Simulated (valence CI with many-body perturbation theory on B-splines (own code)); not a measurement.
**Es¹⁸⁺ in brief**

Computed by configuration interaction combined with many-body perturbation theory (CI+MBPT): three valence electrons over a frozen Dirac-Fock core [Xe] 4f14 5d10, a basis of 7 s, 7 p, 7 d, 7 f, 4 g, 2 h functions for each j, with the one-electron correlation potential Σ1 (screened to all orders), the two-electron term Σ2, the three-electron term Σ3, Breit, model QED; selected single and double excitations, second order for the rest, scaled by the run's own slope (own B-spline code, finite nucleus).

No measured spectrum was set against this ion. As an estimate, terms of the open shell hold to a few per cent of their energy, and close levels can change places; configurations with another count of f electrons can be misplaced by thousands of cm⁻¹.

Levels are named by their leading jj configuration (3d3/2^4 stands for four electrons in 3d with j = 3/2), which in mixed levels can hold well under half, so a name can repeat and another be missing.

Rates and lifetimes use the calculated energies. Strong lines usually hold to 10 to 20 %, long lifetimes can be off by a factor of two.

What is the ground level?

(5f5/2 6s^2) J=5/2, composition 99 % 5f.6s2 2F°, g = 0.855.

How well does LS coupling describe the low levels?

Among the lowest 20 levels the leading LS term, summed over configurations, holds 71 % on average. For single configurations the figures are 71 % in LS and 88 % in jj coupling. Terms mix most in the J = 9/2 level at 205330 cm⁻¹, where the leading one holds 33 %.

What is the ionisation energy?

357.63 eV; NIST lists 367 ± 19 eV (theoretical).

Where does the other parity begin?

At (5f5/2^2 6s) J=7/2, 178290 cm⁻¹.

Among levels below 866610 cm⁻¹, which E1 lines absorb most strongly from the ground level?

to (5f5/2 6s 6p3/2) J=7/2 at 19.60 nm, f = 0.710; to (5f5/2 6s 6p3/2) J=5/2 at 20.17 nm, f = 0.288; to (5f7/2 6s 6p3/2) J=5/2 at 19.65 nm, f = 0.255.

Name the longest-lived excited levels whose lifetime is computed, and their main decay.

(6s^2 6p1/2) J=1/2 at 54243 cm⁻¹ lives 55.2 ms, mostly by E2 to (5f5/2 6s^2) J=5/2; (5f5/2 5f7/2 6s) J=11/2 at 228720 cm⁻¹ lives 19.2 ms, mostly by M1 to (5f5/2 5f7/2 6s) J=9/2; (5f7/2^2 6s) J=13/2 at 215570 cm⁻¹ lives 14.2 ms, mostly by M1 to (5f5/2 5f7/2 6s) J=11/2.

Time and hardware: the calculation behind this took 2.2 min on one thread of Intel Xeon at 2.3 GHz. The host was shared with other jobs, which can slow a run.
